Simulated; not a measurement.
The gradient vanishes at this geometry of H6NSi2 (charge -1) (point group C1).

```xyz
9

Si    -0.6546     1.0453    -0.6794
N     -1.9801    -0.0524    -0.0228
Si     1.3582    -0.1524    -0.0891
H     -0.4907     1.9411     0.5742
H     -1.7685    -0.5771     0.8301
H     -2.2840    -0.7288    -0.7246
H      2.6346     0.6785    -0.1403
H      1.4822    -0.8460     1.2722
H      1.7030    -1.3084    -1.0203
```
Charge -1, spin multiplicity 1.

### Question
Is this stationary point a minimum or a saddle point for PBE/def2-TZVPD, restricted? Give the evidence from the Hessian.

### Answer
Minimum. Modes (cm⁻¹): 114, 123, 231, 327, 366, 440, 523, 624, 663, 725, 847, 883 (the lowest ones). Another start of this set ends 0.84 eV lower at this level (bonds 6 H–Si, 2 N–Si; Cs).
